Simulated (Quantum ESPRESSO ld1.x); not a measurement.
Q: All-electron atom: the protactinium ion Pa76+ in [Ne] 3s2 3p3. Method: scalar-relativistic Kohn-Sham, PBE, spin-unpolarised, spherical densities, point nucleus; computed with ld1.x of Quantum ESPRESSO 7.5. Some entries of the table are withheld. Estimate them.

orbital,occ.,eigenvalue (Ry),<r> (bohr),<1/r> (bohr^-1)
1s,2,-8826.4488,0.01385,120.7
2s,2,-2044.1515,0.05766,28.70
2p,6,-1788.3521,0.05343,(1)
3s,2,-819.6059,0.1406,11.38
3p,3,-745.8824,(2),10.06

A: 
(1) 2p <1/r> (bohr^-1): 24.06
(2) 3p <r> (bohr): 0.1416

Run time: the calculation behind this took 0.59 s of wall time on one thread (processor not recorded).
